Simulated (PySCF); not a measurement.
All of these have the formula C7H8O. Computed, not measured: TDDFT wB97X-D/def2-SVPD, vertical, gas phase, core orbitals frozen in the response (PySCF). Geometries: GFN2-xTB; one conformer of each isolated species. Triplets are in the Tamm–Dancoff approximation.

A. `O=C[C@]12C[C@@H]3[C@H](C1)[C@@H]32`
B. `CC#CC1=COCC1`
C. `C=CC#CC(=C)OC`
D. `C#CC(=O)[C@H](C)C=C`

Lowest singlet levels (six at most, fewer where fewer were computed) with oscillator strengths:

1. 5.29 eV (f 0.359); 5.69 eV (f 0.000); 5.84 eV (f 0.000); 5.97 eV (f 0.000); 6.52 eV (f 0.008); 6.94 eV (f 0.054); T1 3.33 eV
2. 4.28 eV (f 0.000); 6.39 eV (f 0.033); 7.05 eV (f 0.001); 7.54 eV (f 0.003); 7.58 eV (f 0.020); 7.79 eV (f 0.003); T1 3.72 eV
3. 4.87 eV (f 0.473); 5.11 eV (f 0.000); 5.83 eV (f 0.001); 6.22 eV (f 0.132); 6.53 eV (f 0.015); 7.02 eV (f 0.127); T1 3.02 eV
4. 3.97 eV (f 0.005); 5.08 eV (f 0.001); 5.71 eV (f 0.054); 6.10 eV (f 0.086); 7.08 eV (f 0.004); 7.30 eV (f 0.058); T1 3.45 eV

Question: Which spectrum belongs to which structure?

Answer: 1 = B, 2 = A, 3 = C, 4 = D.
- A: S1 at 4.28 eV, HOMO→LUMO (93%); S1 has the pattern of n→π* at C=O; HOMO -9.26 and LUMO 1.07 eV; point group Cs, 1 of its 6 listed states under f = 0.0005.
- B: S1 at 5.29 eV, HOMO→LUMO (92%); Löwdin shares by element: HOMO carbon 53% or more, oxygen 19% (atoms not listed hold the other 28%); LUMO carbon 71% or more (atoms not listed hold the other 29%); HOMO -7.53 and LUMO 1.66 eV.
- C: S1 at 4.87 eV, HOMO→LUMO (90%); Löwdin shares by element: HOMO carbon 66% or more (atoms not listed hold the other 34%); LUMO carbon 64% or more (atoms not listed hold the other 36%); HOMO -8.14 and LUMO 0.37 eV; point group Cs, 1 of its 6 listed states under f = 0.0005.
- D: S1 at 3.97 eV, HOMO→LUMO (70%), HOMO-1→LUMO (25%); Löwdin shares by element: HOMO carbon 48% or more, oxygen 29% (atoms not listed hold the other 23%); LUMO carbon 55% or more, oxygen 25% (atoms not listed hold the other 19%); HOMO -9.40 and LUMO -0.14 eV.

Time and hardware: 4 timed runs behind this (TDDFT wB97X-D/def2-SVPD; inputs of 16 atoms) took 55 s to 2.2 min of wall time each, on one thread of Arm Neoverse N1 (where recorded). Some hosts were shared, so the times are rough.
